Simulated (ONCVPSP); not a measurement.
Scattering properties, ONCV potential for Cr

Cr, optimised norm-conserving Vanderbilt (ONCV), made with ONCVPSP 4.0.1 (LDA (Perdew-Zunger), scalar-relativistic). Core [Ne], reference 3s2 3p6 3d5 4s1. Waves: 3s+4s: rc 1.25 bohr, ncon 4, nbas 8, qcut 10.8 1/bohr, 2 projectors; 3p: rc 1.10 bohr, ncon 5, nbas 9, qcut 13.2 1/bohr, 3 projectors, debl 1.7 Ha; 3d: rc 1.10 bohr, ncon 3, nbas 8, qcut 15.3 1/bohr, local. Local part: the d channel. Core correction: Teter function, fcfact 2.75, rcfact 1.3.

The phase is arctan(r·R′/R) of the radial function R(r), unwrapped; energies in Ha, scanned from -4 to 5 Ha. A pole is an energy at which the radial function vanishes at the test radius. The pseudo phase is shifted by a multiple of π to meet the all-electron one at the reference energy, and phase errors are pseudo minus all-electron; the curves can meet again beyond the range given. Levels narrower than the energy grid can be missing from the lists of poles.

| channel | radius (bohr) | reference energy (Ha) | poles, all-electron | poles, pseudo | unbroken range about the reference energy with phases within 0.05 rad | phase error 1 Ha above the reference energy (rad) |
| --- | --- | --- | --- | --- | --- | --- |
| s | 1.27 | -0.15 | -1.36 | -1.36 | the whole range | +0.000 |
| p | 1.11 | -1.67 | 1.06 | 1.06 | the whole range | -0.000 |
| d | 1.11 | -0.12 | 2.31 | 2.44 | below 4.3 | +0.004 |

Phases in the s channel:

| E (Ha) | all-electron | pseudo |
| --- | --- | --- |
| -3.98 | 0.059 | 0.059 |
| -3.50 | -0.632 | -0.632 |
| -3.02 | -1.084 | -1.084 |
| -2.54 | -1.317 | -1.317 |
| -2.06 | -1.450 | -1.450 |
| -1.58 | -1.539 | -1.539 |
| -1.10 | -1.605 | -1.605 |
| -0.62 | -1.660 | -1.660 |
| -0.14 | -1.709 | -1.709 |
| 0.34 | -1.758 | -1.758 |
| 0.82 | -1.809 | -1.809 |
| 1.30 | -1.867 | -1.867 |
| 1.78 | -1.938 | -1.937 |
| 2.26 | -2.030 | -2.029 |
| 2.74 | -2.159 | -2.158 |
| 3.22 | -2.353 | -2.351 |
| 3.70 | -2.656 | -2.652 |
| 4.18 | -3.091 | -3.082 |
| 4.66 | -3.550 | -3.540 |

Run time: the ONCVPSP run behind this took 4.2 s (wall time) on one thread (processor not recorded).
